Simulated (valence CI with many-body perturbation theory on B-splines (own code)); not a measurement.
# Db⁵⁵⁺: calculated level list

Computed by relativistic CI+MBPT: four valence electrons over a frozen Dirac-Fock core [Kr] 4d10, a basis of 8 s, 8 p, 9 d, 9 f, 6 g, 3 h, 2 i functions for each j, with the one-electron correlation potential Σ1, the two-electron term Σ2, the three-electron term Σ3, Breit, model QED; selected CI, second order for the rest, scaled by the run's own slope (own B-spline code, finite nucleus).

The last digits are not significant, and no measured levels were compared; by estimate large intervals hold to a few tenths of a per cent, small ones and those within an open d or f shell to about a per cent. Core correlation moves these levels by up to 14000 cm⁻¹, and in measured spectra 5 to 20 % of such shifts remained as error; rates that hang on mixing are uncertain with them. Only levels of the ground parity were solved; by the run's estimate the other parity begins above the list, which can be wrong where configurations are misplaced. The start configuration was taken from a lighter ion of the sequence.

Levels 1 to 45 of 64, with energies above the lowest level, (4f5/2^4) J=4. "Leading %" is the weight of the configuration and term that name the level; weights of strongly mixed levels are sums over their largest components and can fall short. In the jj column 3d3/2^4 stands for four electrons in 3d with j = 3/2. Lifetimes count E1, E2, E3, M1 and M2 decay at the calculated energies, and are blank where another channel may lead or the interval is too uncertain; long ones can be off by a factor of two.

```
No.  Configuration  Term   J  E (eV)  Leading %      g  Lifetime  Second component               Leading jj
  1            4f4    3H   4   0.000         40  0.785                 36 % 4f4 5I           4f5/2^4 (97 %)
  2            4f4    3F   2   6.671         39  0.851    25.5 s       17 % 4f4 3D           4f5/2^4 (99 %)
  3            4f4    3P   0  21.344         60           113 ms       27 % 4f4 5D           4f5/2^4 (98 %)
  4            4f4    5I   5  26.265         66  0.944   3.03 μs       27 % 4f4 3H     4f5/2^3 4f7/2 (97 %)
  5            4f4    5I   4  30.078         36  0.943   3.85 μs       19 % 4f4 3F     4f5/2^3 4f7/2 (96 %)
  6            4f4    5F   1  31.755         58  0.270   6.36 μs       35 % 4f4 3D     4f5/2^3 4f7/2 (99 %)
  7            4f4    3K   6  32.356         43  0.961    458 μs       26 % 4f4 5I     4f5/2^3 4f7/2 (94 %)
  8            4f4    3L   7  33.286         38  0.977    179 ms       34 % 4f4 3K     4f5/2^3 4f7/2 (97 %)
  9            4f4    3G   3  33.591         46  0.942   9.36 μs       21 % 4f4 5F     4f5/2^3 4f7/2 (99 %)
 10            4f4    3M   8  33.904         34  0.989    1.09 s       27 % 4f4 1L     4f5/2^3 4f7/2 (98 %)
 11            4f4    5G   2  34.067         39  0.781   6.96 μs       17 % 4f4 3D     4f5/2^3 4f7/2 (99 %)
 12            4f4    5G   3  34.973         36  1.067   2.98 μs       33 % 4f4 3F     4f5/2^3 4f7/2 (99 %)
 13            4f4    3P   2  36.627         30  1.283   19.1 μs       20 % 4f4 1D     4f5/2^3 4f7/2 (97 %)
 14            4f4    3I   5  39.192         24  1.041   37.7 μs       23 % 4f4 3G     4f5/2^3 4f7/2 (97 %)
 15            4f4    3F   4  43.229         29  1.102   56.6 μs       25 % 4f4 1G     4f5/2^3 4f7/2 (96 %)
 16            4f4    5D   1  46.349         58  1.491   4.51 μs       42 % 4f4 3P     4f5/2^3 4f7/2 (98 %)
 17            4f4    3G   4  49.430         21  1.071   31.7 μs       20 % 4f4 3H     4f5/2^3 4f7/2 (89 %)
 18            4f4    3H   6  49.778         30  1.040    243 μs       24 % 4f4 1I     4f5/2^3 4f7/2 (95 %)
 19            4f4    3G   5  53.177         26  1.092   41.7 μs       24 % 4f4 3H     4f5/2^3 4f7/2 (85 %)
 20            4f4    3F   3  53.390         27  1.128   70.3 μs       21 % 4f4 5D     4f5/2^3 4f7/2 (90 %)
 21            4f4    5D   2  53.472         33  1.235   29.8 μs       16 % 4f4 3P     4f5/2^3 4f7/2 (87 %)
 22            4f4    5I   6  56.209         61  1.015   1.65 μs       25 % 4f4 3K   4f5/2^2 4f7/2^2 (96 %)
 23            4f4    5I   7  59.625         47  1.043                 33 % 4f4 3L   4f5/2^2 4f7/2^2 (95 %)
 24            4f4    3M   8  61.099         39  1.055   3.49 μs       32 % 4f4 3K   4f5/2^2 4f7/2^2 (96 %)
 25            4f4    3H   4  61.959         26  0.994   1.63 μs       21 % 4f4 5F   4f5/2^2 4f7/2^2 (97 %)
 26            4f4    5I   5  62.283         20  1.074   2.17 μs       19 % 4f4 3G   4f5/2^2 4f7/2^2 (95 %)
 27            4f4    5F   2  63.054         59  0.977   2.02 μs       32 % 4f4 1D   4f5/2^2 4f7/2^2 (98 %)
 28            4f4    3G   3  63.519         43  0.959   2.19 μs       27 % 4f4 5F   4f5/2^2 4f7/2^2 (99 %)
 29            4f4    3P   1  64.830         62  1.004   3.04 μs       26 % 4f4 5F   4f5/2^2 4f7/2^2 (98 %)
 30            4f4    5S   2  65.203         42  1.316   2.46 μs       22 % 4f4 1D   4f5/2^2 4f7/2^2 (95 %)
 31            4f4    3M   9  65.413         73  1.029   4.77 μs       27 % 4f4 3L  4f5/2^2 4f7/2^2 (100 %)
 32            4f4    3L   8  66.051         59  1.008   9.66 μs       34 % 4f4 1L   4f5/2^2 4f7/2^2 (98 %)
 33            4f4    3F   4  66.530         42  1.199   3.41 μs       19 % 4f4 5F   4f5/2^2 4f7/2^2 (97 %)
 34            4f4    3P   0  67.458         90          8.42 μs        9 % 4f4 5D   4f5/2^2 4f7/2^2 (99 %)
 35            4f4    3H   5  67.722         38  1.031                 26 % 4f4 3I   4f5/2^2 4f7/2^2 (95 %)
 36            4f4    3I   6  67.807         46  1.026   5.48 μs       31 % 4f4 3H   4f5/2^2 4f7/2^2 (98 %)
 37            4f4    3F   2  67.943         38  0.722   2.17 μs       29 % 4f4 5G   4f5/2^2 4f7/2^2 (98 %)
 38            4f4    5G   4  68.678         34  1.073   2.19 μs       18 % 4f4 1G   4f5/2^2 4f7/2^2 (89 %)
 39            4f4    3D   3  69.151         37  1.143   4.83 μs       36 % 4f4 3F   4f5/2^2 4f7/2^2 (94 %)
 40            4f4    3I   7  69.224         36  1.033                 31 % 4f4 1K   4f5/2^2 4f7/2^2 (97 %)
 41            4f4    1I   6  70.165         33  1.058   6.60 μs       29 % 4f4 3H   4f5/2^2 4f7/2^2 (94 %)
 42            4f4    1N  10  71.634         57  1.034   1.02 ms       43 % 4f4 3M   4f5/2^2 4f7/2^2 (98 %)
 43            4f4    3H   4  73.035         39  1.092   3.70 μs       28 % 4f4 3F   4f5/2^2 4f7/2^2 (99 %)
 44            4f4    3H   5  73.815         27  1.047                 25 % 4f4 3I   4f5/2^2 4f7/2^2 (90 %)
 45            4f4    3K   6  74.064         40  1.067   4.35 μs       29 % 4f4 5G   4f5/2^2 4f7/2^2 (96 %)
```

Where two levels of one J and parity lie close, their mixing, g and order are uncertain.

The ionisation energy to 4f3 4I°_9/2 of the next ion comes out as 3248.1 eV. All 64 levels together are meant to be complete up to 93.078 eV.

Timing: the run behind this needed 3.5 min of wall time on one thread of Intel Xeon at 2.3 GHz. The host was shared with other jobs, which can slow a run.
